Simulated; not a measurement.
U XXV, 68 electrons, occupied as [Xe] 4f14 (the NIST ground configuration).

Method: scalar-relativistic Kohn-Sham, LB94 model potential, spin-polarised, spherical densities, finite nucleus; Fermi nuclear charge, rms radius 5.8571 fm; computed with a radial shooting solver on a logarithmic mesh with Libxc functionals.

Energy parts (hartree):
kinetic: 32690.9734
electron-nucleus: -68809.6632
Hartree: 8822.6200
(The LB94 potential has no energy functional, so no total or exchange-correlation energy is given.)

Orbitals (lengths in bohr, moments of r in powers of bohr; r(max) is where P^2 peaks):
orbital,occ.,eigenvalue (hartree),r(max),<r^4>
1s,2,-4295.302,0.008123,1.949e-07
2s,2,-822.1006,0.04826,0.00002664
2p,6,-687.4687,0.04122,0.00002420
3s,2,-224.0499,0.1366,0.0009368
3p,6,-186.6452,0.1393,0.001113
3d,10,-154.1060,0.1138,0.0008570
4s,2,-72.79870,0.3038,0.01880
4p,6,-60.55174,0.3245,0.02578
4d,10,-48.18900,0.3271,0.03163
4f,14,-35.11381,0.2822,0.03373
5s,2,-31.43939,0.6155,0.2709
5p,6,-27.20644,0.6738,0.3907
5d,0,-22.61818,0.7340,0.5723
5f,0,-17.91298,0.8041,0.8928
6s,0,-17.83324,1.106,2.230
6p,0,-15.94357,1.205,3.083

The highest occupied level is 5p at -740.32 eV. Summed over all electrons, <r^2> = 8.984 bohr^2, which gives a Langevin (diamagnetic) susceptibility term of -7.12 x 10^-6 cm^3/mol. The electron density at the nucleus is 6.775e+06 e/bohr^3 (large components only).

Timing: the run behind this needed 11 s (wall time) on one thread (processor not recorded).
